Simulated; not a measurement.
`C[SiH](F)SS` → `C[Si]F` + `SS` at 700 K and 1 bar (silylene formation by 1,1-elimination).

Calculated with an electronic-structure code (gas phase, PBE0-D4/def2-TZVP geometries, no zero-point term in ΔE). CCSD(T)/CBS is the MP2 limit (def2-TZVPP, def2-QZVPP) plus CCSD(T) − MP2 in def2-TZVPP, frozen cores. This one scheme is used for every species. One conformer a species, not always the lowest.

```csv
species,CCSD(T)/CBS energy (Eh),H − E (kJ/mol),S (J/(mol·K))
`C[SiH](F)SS`,-1225.59359,241.1,493.8
`C[Si]F`,-428.74649,145.4,354.0
`SS`,-796.74576,82.9,298.8
```

H − E and S are ideal-gas, rigid-rotor, harmonic terms from PBE0-D4/def2-TZVP, for one conformer and one mirror image of each species. 1 Eh = 2625.50 kJ/mol, R = 8.31446 J/(mol·K).

Question: By hand: ΔE, ΔH, ΔS and ΔG.

Answer: ΔE = (-428.74649) + (-796.74576) − (-1225.59359) = 0.10134 Eh = 266.1 kJ/mol. Δ(H − E) = 145.4 + 82.9 − 241.1 = -12.8, so ΔH = 253.3 kJ/mol. ΔS = 354.0 + 298.8 − 493.8 = 159.0 J/(mol·K). ΔG = 253.3 − 700 × (159.0)/1000 = 142.0 kJ/mol.

Question: By hand: the equilibrium constant, and the temperature at which ΔG would vanish if ΔH and ΔS stayed fixed.

Answer: log₁₀ K = −ΔG/(RT ln 10) = -10.6. ΔG = 0 at ΔH/ΔS = 1593 K.

The number of gas molecules changes by +1, which sets the sign of ΔS. A doubt of 5 kJ/mol in ΔE shifts log₁₀ K by 0.4 here. Other conformers and mirror images would add mixing entropy, several J/(mol·K) or more a flexible species. Modes under 60 cm⁻¹, often nearly free rotors, make the harmonic entropy too high. These are equilibria of isolated gas molecules and say nothing of rates. Largest T1 diagnostic: 0.014 (customary marks: 0.02 for closed shells, 0.045 for open ones).

Wall-clock times of runs on species here (4 to 10 atoms): PBE0-D4/def2-TZVPP single point (3 runs), 0.65 to 3.2 s each on 2 to 4 threads; CCSD(T)/def2-TZVPP single point (3 runs), 2.1 s to 2 min each on 2 to 4 threads; MP2/def2-QZVPP single point, 19 s on 4 threads; CCSD(T)/def2-QZVPP single point (2 runs), 21 s to 2 min each on 2 to 4 threads. They ran on various AMD EPYC and Arm Neoverse processors. The hosts were shared with other jobs. The program was a development build.
